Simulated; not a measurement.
`[SiH3]O[SiH2][SiH3]` + `CSBO` → `CSBO[SiH3]` + `O[SiH2][SiH3]`  (ligand exchange at the Si–O bond)

Isolated molecules relaxed with PBE0-D4/def2-TZVP; ΔE leaves out vibrations. CBS: MP2 limit from def2 TZ/QZ plus the TZ coupled-cluster correction, frozen cores. DFT in def2-TZVPP. Each species was taken in one conformer, which may not be the lowest.

```tsv
level	ΔE (kJ/mol)
ωB97X-V	17.9
ωB97M-V	17.7
revPBE	14.2
LC-ωPBE	18.6
```

Task: What does CCSD(T)/CBS give? (An estimate is asked.)

Result: The calculation gave: +16.4 kJ/mol. The listed levels differ from it by 1.5, 1.3, -2.2, 2.2 kJ/mol.

Task: What do rigid-rotor, harmonic-oscillator terms from PBE0-D4/def2-TZVP frequencies (298.15 K, 1 bar) make of the CCSD(T)/CBS value? (Estimate.)

Result: The calculation gave: ΔZPE = -2.5 kJ/mol, ΔH = +14.3 kJ/mol, ΔS = -9 J/(mol·K), ΔG = +17.0 kJ/mol. Modes under 50 cm⁻¹ make the entropy rough.

Largest T1 diagnostic among the species: 0.013.

At CCSD(T), def2-SVP lies +7.3 kJ/mol from the extrapolated value and def2-TZVPP +0.6 kJ/mol. Leaving LDA and LC-ωPBE aside and taking each functional with its dispersion term where it has one, the values, not all of them listed here, spread over 5.2 kJ/mol, from revPBE-D4 to BHLYP-D4.

CCSD(T)/CBS has its own doubt, a few kJ/mol and more with outer-core shells, so smaller differences from it don't rank the levels.

Wall times of runs on species here (9 to 12 atoms): revPBE-D4/def2-TZVPP single point (4 runs), 1.6 to 2.3 s each; PBE0-D4/def2-TZVPP single point (4 runs), 2.4 to 3.4 s each; B97M-V/def2-TZVPP single point (4 runs), 5.5 to 11 s each; PBE0-D4/def2-TZVP vibrational analysis (4 runs), 80 s to 2.8 min each. They ran on 2 to 4 threads of various AMD EPYC and Arm Neoverse processors (where recorded). Some hosts were shared, and the program was a development build.
